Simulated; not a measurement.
All-electron atom: As XXXIII in 1s1 (the NIST ground configuration). Calculated with a radial shooting solver on a logarithmic mesh with Libxc functionals: scalar-relativistic Kohn-Sham, PBEsol, spin-polarised, spherical densities, finite nucleus; open shells are filled with parallel spins first; Fermi nuclear charge, rms radius 4.0968 fm.

Unscreened Slater integrals over Kohn-Sham orbitals (hartree). They are taken over the spin-up orbitals. Empty in this configuration: 2s.

\begin{tabular}{lr}
integral & value \\ \hline
F0(1s,1s) & 21.061 \\
F0(1s,2s) & 7.0256 \\
G0(1s,2s) & 0.73156 \\
F0(2s,2s) & 5.0205 \\
\end{tabular}

The calculation behind this took 0.03 s on one thread (processor not recorded).
